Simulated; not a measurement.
The hassium ion Hs14+, configuration [Xe] 4f14 5d10 5f14 6s1 6p1 (not the ground configuration).

All-electron calculation, scalar-relativistic Kohn-Sham, BLYP, spin-polarised, spherical densities, finite nucleus; open shells are filled with parallel spins first (spin-orbit coupling, left out, can overturn this in heavy ions); Fermi nuclear charge, rms radius 5.97 fm (estimated from 0.836 A^(1/3) + 0.57 fm). Program: a radial shooting solver on a logarithmic mesh with Libxc functionals.

Energy parts (eV):
part                       energy
total                 -1155548.53
kinetic                1484436.14
electron-nucleus      -3016263.76
Hartree                 393392.72
exchange-correlation    -17113.63

Orbitals (lengths in bohr, moments of r in powers of bohr; r(max) is where P^2 peaks):
1s up: occ. 1; eigenvalue (eV) -174386.9; r(max) 0.005804; <r^4> 7.842e-08; <r> 0.01051
1s down: occ. 1; eigenvalue (eV) -174386.7; r(max) 0.005804; <r^4> 7.842e-08; <r> 0.01051
2s up: occ. 1; eigenvalue (eV) -35066.21; r(max) 0.03682; <r^4> 9.790e-06; <r> 0.04408
2s down: occ. 1; eigenvalue (eV) -35066.07; r(max) 0.03682; <r^4> 9.790e-06; <r> 0.04408
2p up: occ. 3; eigenvalue (eV) -27077.27; r(max) 0.03347; <r^4> 0.00001107; <r> 0.04358
2p down: occ. 3; eigenvalue (eV) -27077.11; r(max) 0.03347; <r^4> 0.00001107; <r> 0.04358
3s up: occ. 1; eigenvalue (eV) -9473.311; r(max) 0.1059; <r^4> 0.0003465; <r> 0.1147
3s down: occ. 1; eigenvalue (eV) -9473.178; r(max) 0.1059; <r^4> 0.0003465; <r> 0.1147
3p up: occ. 3; eigenvalue (eV) -7329.145; r(max) 0.1133; <r^4> 0.0004870; <r> 0.1231
3p down: occ. 3; eigenvalue (eV) -7329.012; r(max) 0.1133; <r^4> 0.0004870; <r> 0.1231
3d up: occ. 5; eigenvalue (eV) -5922.656; r(max) 0.09357; <r^4> 0.0003887; <r> 0.1133
3d down: occ. 5; eigenvalue (eV) -5922.523; r(max) 0.09358; <r^4> 0.0003887; <r> 0.1133
4s up: occ. 1; eigenvalue (eV) -2816.936; r(max) 0.2347; <r^4> 0.006523; <r> 0.2449
4s down: occ. 1; eigenvalue (eV) -2816.728; r(max) 0.2348; <r^4> 0.006523; <r> 0.2449
4p up: occ. 3; eigenvalue (eV) -2121.747; r(max) 0.2597; <r^4> 0.01017; <r> 0.2719
4p down: occ. 3; eigenvalue (eV) -2121.521; r(max) 0.2597; <r^4> 0.01017; <r> 0.2719
4d up: occ. 5; eigenvalue (eV) -1585.875; r(max) 0.2623; <r^4> 0.01237; <r> 0.2806
4d down: occ. 5; eigenvalue (eV) -1585.630; r(max) 0.2623; <r^4> 0.01237; <r> 0.2806
4f up: occ. 7; eigenvalue (eV) -1073.036; r(max) 0.2218; <r^4> 0.01158; <r> 0.2677
4f down: occ. 7; eigenvalue (eV) -1072.806; r(max) 0.2218; <r^4> 0.01157; <r> 0.2677
5s up: occ. 1; eigenvalue (eV) -876.9305; r(max) 0.4702; <r^4> 0.09722; <r> 0.4867
5s down: occ. 1; eigenvalue (eV) -876.5369; r(max) 0.4702; <r^4> 0.09713; <r> 0.4866
5p up: occ. 3; eigenvalue (eV) -647.5608; r(max) 0.5339; <r^4> 0.1719; <r> 0.5584
5p down: occ. 3; eigenvalue (eV) -647.1341; r(max) 0.5340; <r^4> 0.1712; <r> 0.5581
5d up: occ. 5; eigenvalue (eV) -455.3003; r(max) 0.5888; <r^4> 0.2955; <r> 0.6313
5d down: occ. 5; eigenvalue (eV) -454.6331; r(max) 0.5885; <r^4> 0.2929; <r> 0.6301
6s up: occ. 1; eigenvalue (eV) -331.6563; r(max) 0.9313; <r^4> 1.469; <r> 0.9694
6s down: occ. 0; eigenvalue (eV) -329.3012; r(max) 0.9292; <r^4> 1.465; <r> 0.9680
5f up: occ. 7; eigenvalue (eV) -276.4106; r(max) 0.6609; <r^4> 0.6736; <r> 0.7536
5f down: occ. 7; eigenvalue (eV) -275.1992; r(max) 0.6591; <r^4> 0.6622; <r> 0.7503
6p up: occ. 1; eigenvalue (eV) -263.3585; r(max) 1.090; <r^4> 2.758; <r> 1.135
6p down: occ. 0; eigenvalue (eV) -260.8303; r(max) 1.089; <r^4> 2.787; <r> 1.137

The highest occupied level is 6p up at -263.36 eV. The configuration is held as typed, so some empty levels lie below it. The density falls to 0.001 e/bohr^3 at r = 2.15 bohr. The electron density at the nucleus is 2.821e+07 e/bohr^3 (large components only).

The calculation behind this took 0.76 s of wall time on one thread (processor not recorded).
